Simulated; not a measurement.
The numbers below are computed, except where a source is named.
All-electron atom: the californium ion Cf3+ in [Rn] 5f6 6d1 7p2 (not the ground configuration). Level of theory: scalar-relativistic Kohn-Sham, PBE, spin-polarised, spherical densities, point nucleus; open shells are filled with parallel spins first (spin-orbit coupling, left out, can overturn this in heavy ions) (a radial shooting solver on a logarithmic mesh with Libxc functionals).

Normalised radial functions P(r) = r R(r), r in bohr:

| r | 6p up |
|---|---|
| 0.002876 | 0.0165 |
| 0.004611 | 0.0333 |
| 0.007393 | 0.0647 |
| 0.01185 | 0.1153 |
| 0.019 | 0.1753 |
| 0.03046 | 0.1903 |
| 0.04884 | 0.0584 |
| 0.0783 | -0.2042 |
| 0.1255 | -0.1930 |
| 0.2013 | 0.2841 |
| 0.3226 | 0.1473 |
| 0.5173 | -0.5389 |
| 0.8293 | 0.1608 |
| 1.329 | 0.9892 |
| 2.114 | 0.5395 |
| 3.39 | 0.0752 |
| 5.435 | 0.0017 |
| 8.713 | 0.0000 |

6p up: eigenvalue -67.778 eV, 4 radial nodes at r = 0.0546, 0.155, 0.352, 0.780 bohr, <r> = 1.49 bohr, 90 % of the charge inside 2.12 bohr.

The run behind this took 0.35 s of wall time on one thread (processor not recorded).
